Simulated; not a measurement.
Ru(C5H4Me)(CO)2(vinyl) (C₁₀H₁₀O₂Ru), relaxed as a singlet with RKS PBE-D4/def2-SVP, starting from the GFN2-xTB geometry. Force threshold 0.03 eV/Å.

In the def2 sets Ru takes a core potential; there is no spin–orbit coupling.

Start:

```tsv
atom	x (Å)	y (Å)	z (Å)
Ru1	0.377	0.209	0.367
C2	-1.720	-0.396	-0.294
C3	-2.616	-1.517	0.138
C4	-1.767	0.934	0.174
C5	-0.912	1.734	-0.650
C6	-0.372	0.897	-1.651
C7	-0.816	-0.431	-1.406
H8	-2.137	-2.485	-0.007
H9	-3.530	-1.498	-0.460
H10	-2.893	-1.418	1.186
H11	-2.449	1.313	0.923
H12	-0.882	2.817	-0.651
H13	0.186	1.229	-2.518
H14	-0.725	-1.260	-2.098
C15	0.784	-1.329	1.298
O16	1.017	-2.295	1.872
C17	1.012	1.257	1.746
O18	1.365	1.926	2.608
C19	2.307	0.071	-0.378
C20	3.471	0.089	0.244
H21	2.335	-0.041	-1.467
H22	3.558	0.177	1.318
H23	4.409	0.016	-0.292
```

Estimate the energy that the relaxation releases and the steps that it takes.

7.2 kcal/mol, in 24 steps; 1.9 min on 4 threads of Arm Neoverse V2 on a shared host. No frequencies were taken in this run, so the end may be a saddle point.

Does the start keep its bonding?

By distances, no bond broke or formed. The bond that changes most is Ru1–C5, from 2.24 to 2.29 Å (atoms count from 1).

Predict the relaxed structure.


```tsv
atom	x (Å)	y (Å)	z (Å)
Ru1	0.3542	0.0488	0.4247
C2	-1.7838	-0.3493	-0.3410
C3	-2.7100	-1.4286	0.1355
C4	-1.7207	0.9968	0.1391
C5	-0.7629	1.7268	-0.6638
C6	-0.2456	0.8312	-1.6472
C7	-0.8474	-0.4546	-1.4451
H8	-2.2481	-2.4306	0.0468
H9	-3.6385	-1.4337	-0.4740
H10	-3.0006	-1.2746	1.1922
H11	-2.3135	1.4080	0.9655
H12	-0.4973	2.7846	-0.5517
H13	0.5163	1.0757	-2.3968
H14	-0.6765	-1.3516	-2.0529
C15	0.6524	-1.5817	1.2557
O16	0.8029	-2.6211	1.7620
C17	0.9655	0.9648	1.9166
O18	1.3116	1.5667	2.8534
C19	2.2882	-0.0672	-0.3228
C20	3.4018	0.6023	0.0275
H21	2.3644	-0.7807	-1.1689
H22	3.4388	1.3139	0.8690
H23	4.3488	0.4540	-0.5241
```
Bond lengths: 8 × C–Ru 1.85 to 2.31 Å; 7 × C–C 1.35 to 1.50 Å; 2 × C–O 1.17 Å; 10 × C–H 1.10 to 1.11 Å.
